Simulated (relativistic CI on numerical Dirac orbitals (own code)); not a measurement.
**Pa⁸⁷⁺: sensitivity of the levels to the model**

Base calculation: Dirac-Coulomb-Breit CI, orbitals from a KLI potential per configuration, model QED (radiative potential, 1s self-energy scaled to tabulated hydrogen-like ionisation energies), unscaled Slater integrals.

Configuration list (outside the closed core 1s2): 2s2, 2s.2p, 2p2, 2p.3s, 2p.3p, 2s.3s, 2s.3p, 2s.3d, 2s.4s, 2s.4p, 2s.4d, 2s.4f, 2s.5s, 2s.5p, 3s2, 2s.5d, 2s.5f, 2s.5g, 3s.3p, 3p2. Levels of other configurations are missing.

The lowest level and the first level of each name with at least 55 % of one term (blank where a level has no safe partner in the second run):

```csv
Level,Base (eV),Shift (eV)
2s2 1S_0,0.0,0.0
2s.2p 3P°_0,257.0,-11.7
2s.2p 3P°_1,297.2,-11.7
2p2 3P_0,703.3,-21.2
2s.2p 3P°_2,4167.9,-12.2
2s.2p 1P°_1,4288.6,-12.0
2p2 3P_1,4553.5,-12.0
2p2 1D_2,4570.0,-11.7
2p2 3P_2,8485.7,-12.0
2p2 1S_0,8576.6,-13.8
2s.3s 3S_1,18052.2,-11.4
2s.3s 1S_0,18102.6,-8.1
2s.3p 3P°_1,18165.6,-10.6
2s.3p 3P°_0,18168.0,-12.3
```

At this charge energies of transitions that change n are usually good to better than 1 %, and those within a shell (Δn = 0) to a few per cent.

Task: One thing was changed in a second run, which moved the levels as shown. Which?
A. configuration mixing switched off
B. Breit term removed
C. non-relativistic limit
D. QED terms removed

Result: A. Configuration mixing switched off. Without mixing, levels that were pushed by configurations of the same parity and J return to their single-configuration places.

LS names give the leading component of a level, which can be under half, so a name can repeat, a term be missing and a line seem to break the LS rules.

Timing: of two timed runs behind this, the shorter took 2.2 s of wall time and the longer 2.3 s, on one thread (processor not recorded).
